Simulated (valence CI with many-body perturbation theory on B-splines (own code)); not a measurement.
E1 line list for Fm XXXVII

Level of theory: relativistic CI+MBPT: four valence electrons over a frozen Dirac-Fock core [Kr] 4d10 4f14, a basis of 11 s, 11 p, 9 d, 7 f, 5 g, 2 h, 1 i functions for each j, with the one-electron correlation potential Σ1 (screened to all orders), the two-electron term Σ2, the three-electron term Σ3, Breit, model QED; selected single and double excitations, second order for the rest (own B-spline code, finite nucleus).

No measured spectrum was set against this ion. As an estimate, large intervals hold to a few tenths of a per cent, small ones and those within an open d or f shell to about a per cent. The list stops below the first excitations out of the core.

Lines 1 to 7 of 7 in falling wavelength, among levels below 2016300 cm⁻¹, chosen from the strongest by gf and those to the six lowest levels. Wavelengths and rates use the calculated energies. Electric multipoles are in the length gauge, E1 and E2 with the static RPA response of the core. Weak lines are less certain than strong ones. Lines between different terms over intervals too small for the method are left out, as are lines whose strength nearly cancels.

Levels are named by their leading jj configuration (3d3/2^4 stands for four electrons in 3d with j = 3/2), which in mixed levels can hold well under half, so a name can repeat and another be missing.

```
λ vac (Å)                   Upper                   Lower   A (s⁻¹)  S (a.u.)
    385.0      (5s^2 5p3/2^2) J=2  (5s 5p1/2^2 5p3/2) J=1  5.98e+06  8.42e-04
    294.1      (5s^2 5p3/2^2) J=2  (5s 5p1/2^2 5p3/2) J=2  9.48e+06  5.95e-04
    153.3  (5s 5p1/2^2 5p3/2) J=2  (5s^2 5p1/2 5p3/2) J=2  1.38e+10  1.23e-01
    147.8  (5s 5p1/2^2 5p3/2) J=2  (5s^2 5p1/2 5p3/2) J=1  1.53e+10  1.22e-01
    136.5  (5s 5p1/2^2 5p3/2) J=1  (5s^2 5p1/2 5p3/2) J=2  4.25e+10  1.60e-01
    132.1  (5s 5p1/2^2 5p3/2) J=1  (5s^2 5p1/2 5p3/2) J=1  1.14e+10  3.91e-02
    57.81  (5s 5p1/2^2 5p3/2) J=1      (5s^2 5p1/2^2) J=0  7.32e+11  2.09e-01
```

Time and hardware: the calculation behind this took 1.7 min of wall time on one thread of Arm Neoverse V2. The host was shared with other jobs, which can slow a run.
